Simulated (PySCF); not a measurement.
# Finite-field polarisability of B⁺ (boron, charge +1)

[He] 2s2, closed-shell 1S. Computed with PySCF 2.14 in def2-QZVPPD (8s4p4d2f1g, 63 functions), with no relativity, point nucleus. Frozen: 1s2. Energy changes in a uniform field (μhartree):

```json
{"axis": "x", "F (au)": "0.0042", "HF": "-100.215", "MP2": "-94.751", "CCSD": "-85.214", "CCSD(T)": "-85.214"}
{"axis": "x", "F (au)": "0.0084", "HF": "-400.916", "MP2": "-379.066", "CCSD": "-340.945", "CCSD(T)": "-340.945"}
```

(1) Derive α along x at CCSD(T) from the two fields.

(2) And the mean polarisability at each level?

Answers

(1) With ΔE = −αF²/2 − γF⁴/24, α = −(16 ΔE(F) − ΔE(2F))/(6F²) = 9.661 bohr³.

(2) HF 11.36, MP2 10.74, CCSD 9.661, CCSD(T) 9.661 bohr³.
